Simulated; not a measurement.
Reactions of C2H3ClF2O (`COC(F)(F)Cl`).

Isolated molecules relaxed with PBE0-D4/def2-TZVP; ΔE leaves out vibrations. CCSD(T)/CBS adds triple-zeta CCSD(T) − MP2 to the extrapolated MP2 energy (def2 sets, frozen cores). This one scheme is used for every species, atoms too. For atomizations the MP2-based limit and the directly extrapolated one differ by several kJ/mol either way, and by 10 to 25 for some Ge, Se and Sn compounds, so smaller differences from it don't rank the levels. DFT in def2-TZVPP. Open shells (•) are unrestricted, without spin–orbit coupling. Spin–orbit coupling would lower the free atoms: a little for C, Cl, F, O. Each species was taken in one conformer, which may not be the lowest.

```csv
reaction,r2SCAN-D4 (kJ/mol),CCSD/CBS(def2) (kJ/mol)
`COC(F)(F)Cl` + NH₃ → `COC(N)(F)F` + HCl,-41,-47
`COC(F)(F)Cl` → 2 C• + Cl• + 2 F• + 3 H• + O•,3425,3322
`COC(F)(F)Cl` + `C[SiH](F)F` → `CC[SiH](F)F` + `OC(F)(F)Cl`,-26,-30
`COC(F)(F)Cl` + H₂ → `COC(F)F` + HCl,-73,-92
`COC(F)(F)Cl` + H–F → `FC(F)(F)Cl` + CH₃OH,18,26
`COC(F)(F)Cl` + CH₄ → `COC(C)(F)Cl` + H–F,7,-14
`COC(F)(F)Cl` → `F[C](F)Cl`• + `C[O]`•,392,424
`COC(F)(F)Cl` + `[SiH3]OBS` → `CSBO[SiH3]` + `OC(F)(F)Cl`,-34,-33
`COC(F)(F)Cl` + H₂O → `OC(F)(F)Cl` + CH₃OH,15,17
`COC(F)(F)Cl` → `[CH2]` (triplet) + `OC(F)(F)Cl`,373,382
```

Give the CCSD(T)/CBS values in the same order. (Estimate.)

Computed: -44, 3395, -29, -85, 29, -15, 436, -35, 19, 394 kJ/mol.

Largest T1 diagnostic: 0.019, for `C[O]`•.

Wall times of runs on species here (2 to 12 atoms): PBE0-D4/def2-TZVPP single point (20 runs), 0.05 to 17 s each on 2 to 4 threads; PBE0-D4/def2-TZVP vibrational analysis (19 runs), 0.15 s to 8.4 min each on 2 to 4 threads, plus one NVIDIA H100 GPU for one of the runs. They ran on various AMD EPYC, Arm Neoverse and Intel Xeon processors (where recorded). Some hosts and some GPUs were shared, so the times are rough. The program was a development build.
